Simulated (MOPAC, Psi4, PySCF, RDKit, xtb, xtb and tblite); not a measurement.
Two geometries of SMILES C#CC[SiH2]OC (C₄H₈OSi), relaxed at GFN2-xTB with one dihedral held; other torsions can differ between them too.

Structure A

```
14

C      1.6325    -3.0588     0.6332
C      1.5133    -1.9827     0.1207
C      1.3329    -0.6863    -0.4846
Si    -0.0800     0.3027     0.3568
O     -1.4957    -0.4805     0.3251
C     -1.9013    -1.7174    -0.1832
H      1.7570    -4.0020     1.0742
H      2.2722    -0.1347    -0.4192
H      1.1116    -0.8237    -1.5470
H     -0.2694     1.5405    -0.4019
H      0.2329     0.5179     1.7671
H     -1.0608    -2.4082    -0.2719
H     -2.3603    -1.5810    -1.1660
H     -2.6420    -2.1399     0.4985
```

Structure B

```
14

C     -3.6469     0.3566    -0.1355
C     -2.5645    -0.1134    -0.3369
C     -1.2561    -0.6667    -0.5727
Si     0.1241     0.3939     0.2153
O      1.5003    -0.4546     0.0829
C      2.7184    -0.2020    -0.5438
H     -4.6004     0.7580     0.0356
H     -1.1038    -0.7581    -1.6519
H     -1.2229    -1.6766    -0.1555
H      0.2196     1.6807    -0.4834
H     -0.0934     0.5808     1.6480
H      2.7396     0.7913    -0.9964
H      3.5197    -0.2698     0.1961
H      2.8883    -0.9518    -1.3205
```

Which is lower in energy at the level PBE0-D3(BJ)/def2-TZVP // GFN2-xTB (Psi4 1.11), and by how much?

B is lower, by 2.45 kJ/mol (dihedral C3–Si4–O5–C6: 0° in A, 120° in B).

E(B) − E(A) in kJ/mol at the other levels, on the same two geometries: GFN2-xTB (xtb and tblite) 0.75; MMFF94 // GFN2-xTB (RDKit) -4.00; PBE0/def2-TZVP // GFN2-xTB (Psi4) -4.92; PBE/def2-TZVP // GFN2-xTB (Psi4) -4.96; PBE-D3(BJ)/def2-TZVP // GFN2-xTB (Psi4) -2.33; UFF // GFN2-xTB (RDKit) -6.78; PM7, restricted, heats of formation // GFN2-xTB (MOPAC) -0.30; PM3, restricted, heats of formation // GFN2-xTB (MOPAC) -6.55; GFN1-xTB // GFN2-xTB (xtb) 2.30; restricted B3LYP/6-31G*, spherical d, density fitting // GFN2-xTB (PySCF) -4.58; restricted MP2 (frozen core)/6-31G*, spherical d // GFN2-xTB (PySCF) -2.17; restricted M06-2X/6-31G*, spherical d, density fitting // GFN2-xTB (PySCF) -0.77; restricted Hartree-Fock/3-21G // GFN2-xTB (PySCF) -4.99.
